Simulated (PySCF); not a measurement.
CH$_{3}$N$_{2}$S, charge -1, singlet, geometry from GFN2-xTB (a state made from the parent by changing its charge). Base run: HF/6-31G in PySCF.

The PySCF input:
```python
from pyscf import gto, scf

mol = gto.Mole()
mol.atom = '''
    N     0.915938   -1.019820    0.875648
    C     0.032541   -0.309815    0.269274
    N    -1.306982   -0.640045    0.523383
    S     0.251260    1.008740   -0.793753
    H     1.858249   -0.677639    0.693336
    H    -1.419862   -1.594273    0.841092
    H    -1.916481   -0.389977   -0.243255
'''
mol.basis = '6-31g'
mol.charge = -1
mol.spin = 0
mol.verbose = 4
mol.build()

mf = scf.RHF(mol)
mf.kernel()
mo_i, mo_e, stable_i, stable_e = mf.stability(internal=True, external=True, return_status=True, nroots=6, tol=1e-6)
print('internally stable:', stable_i, ' externally stable:', stable_e)
if not stable_e:
    umf = mf.to_uhf() if not hasattr(mf, 'xc') else mf.to_uks()
    umf.scf_summary = {}
    umf.kernel(umf.make_rdm1(mo_e, umf.mo_occ))
mf.analyze()
```

The bond that is stretched is that between atoms 7 and 3. A test that says stable can miss a lower solution.

Variants of this job, named by their change:

| change | ΔE vs base (kcal/mol) | <S^2> | E after following the instability (Eh) | <S^2> there | HOMO-LUMO gap (eV) | stability test says |
|---|---|---|---|---|---|---|
| base | 0.000 | 0.000 | - | - | 13.30 | stable |
| bond × 1.25 | 25.38 | 0.000 | - | - | 12.08 | stable |
| bond × 1.5 | 63.9 | 0.000 | -545.84422 | 0.16 | 10.31 | external instability |
| bond × 1.8 | 106.5 | 0.000 | -545.81580 | 0.91 | 8.51 | external instability |
| bond × 2.2 | 149.7 | 0.000 | -545.81410 | 1.12 | 6.90 | external instability |
| bond × 3.0 | 193.9 | 0.000 | -545.81623 | 1.17 | 4.95 | external instability |

Where a bond breaks into two radicals, a solution with restricted orbitals usually stops being the lowest and lies too high; an unrestricted one lies lower at the price of spin contamination, which <S^2> shows.
